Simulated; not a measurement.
Reactions of C2H8BClSi, SMILES `CB(C)[SiH2]Cl`.

Gas-phase electronic energies from the program, PBE0-D4/def2-TZVP geometries. CCSD(T)/CBS adds triple-zeta CCSD(T) − MP2 to the extrapolated MP2 energy (def2 sets, frozen cores). This one scheme is used for every species. DFT in def2-TZVPP. Scalar relativity is left out up to krypton. One conformer a species, not always the lowest.

```csv
reaction,CCSD(T)/CBS(def2) (kJ/mol)
`CB(C)[SiH2]Cl` + `CC(C)C` → `CB(C)[SiH3]` + `CC(C)(C)Cl`,?
`CB(C)[SiH2]Cl` + `C=CNC` → `CB(C)C` + `C=CN[SiH2]Cl`,-160
`CB(C)[SiH2]Cl` + `[ZnH2]` → `C[B](C)[ZnH]` + `[SiH3]Cl`,16
`CB(C)[SiH2]Cl` + `C#CSS` → `SS[SiH2]Cl` + `C#CB(C)C`,-171
`CB(C)[SiH2]Cl` + `BNC` → `CB[SiH2]Cl` + `BNCC`,47
`CB(C)[SiH2]Cl` + `C=CN[SiH2]Cl` → `C=CN([SiH2]Cl)[SiH2]Cl` + `CBC`,-73
`CB(C)[SiH2]Cl` + `C#C[SiH3]` → `[SiH3]C#C[SiH2]Cl` + `CBC`,?
`CB(C)[SiH2]Cl` + `N=C(O)O` → `COC(=N)O` + `CB[SiH2]Cl`,?
`CB(C)[SiH2]Cl` + `CO[SiH2]S` → `CO[SiH2]S[SiH2]Cl` + `CBC`,-86
`CB(C)[SiH2]Cl` + `N[SiH3]` → `CB(C)N[SiH3]` + `[SiH3]Cl`,-145
```

(1) Fill in the missing values. (Best estimate.)

Largest T1 diagnostic: 0.016, for `[ZnH2]`.

Answers

(1) The program gave: `CB(C)[SiH2]Cl` + `CC(C)C` → `CB(C)[SiH3]` + `CC(C)(C)Cl`: +135.5 kJ/mol; `CB(C)[SiH2]Cl` + `C#C[SiH3]` → `[SiH3]C#C[SiH2]Cl` + `CBC`: -50.5 kJ/mol; `CB(C)[SiH2]Cl` + `N=C(O)O` → `COC(=N)O` + `CB[SiH2]Cl`: +95.6 kJ/mol.

Wall-clock times of runs on species here: PBE0-D4/def2-TZVP vibrational analysis (24 runs), 9 s to 5.9 min each. They ran on 2 to 4 threads of various AMD EPYC, Arm Neoverse and Intel Xeon processors (where recorded), plus one NVIDIA H100 GPU for 2 of the runs. Some shared hosts and GPUs; development build.
